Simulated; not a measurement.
Calculated with an electronic-structure code (gas phase, PBE0-D4/def2-TZVP geometries, no zero-point term in ΔE). CBS: MP2 limit from def2 TZ/QZ plus the TZ coupled-cluster correction, frozen cores. Functionals use def2-TZVPP. Each species was taken in one conformer, which may not be the lowest.

Consider the substitution at a C–C bond: `BCC[SiH2]Cl` + `OC(F)F` → `BCOC(F)F` + `C[SiH2]Cl`.

```tsv
level	ΔE (kJ/mol)
r2SCAN-D4	37.2
CAM-B3LYP-D4	35.8
BLYP	30.7
MP2/def2-QZVPP	49.6
```

Question: What does CCSD(T)/CBS give? (Estimate.)

Answer: Computed: +44.4 kJ/mol. The listed levels differ from it by -7.2, -8.6, -13.7, 5.2 kJ/mol.

Largest T1 diagnostic among the species: 0.012.

In def2-TZVPP, CCSD(T) changes the Hartree–Fock value by +10.2 kJ/mol (the triples alone add +0.7 kJ/mol) and MP2 changes it by +16.4 kJ/mol. Leaving LDA and LC-ωPBE aside and taking each functional with its dispersion term where it has one, the values, not all of them listed here, spread over 9.8 kJ/mol, from BLYP-D4 to PBE-QIDH.

CCSD(T)/CBS has its own doubt, a few kJ/mol and more with outer-core shells, so smaller differences from it don't rank the levels.

Wall times of runs on species here (6 to 13 atoms): BLYP-D4/def2-TZVPP single point (4 runs), 1.3 to 12 s each; CCSD(T)/def2-TZVPP single point (4 runs), 18 s to 3.4 min each. They ran on 2 to 4 threads of AMD EPYC 7R43 or Arm Neoverse V2 (where recorded). Some hosts were shared, and the program was a development build.
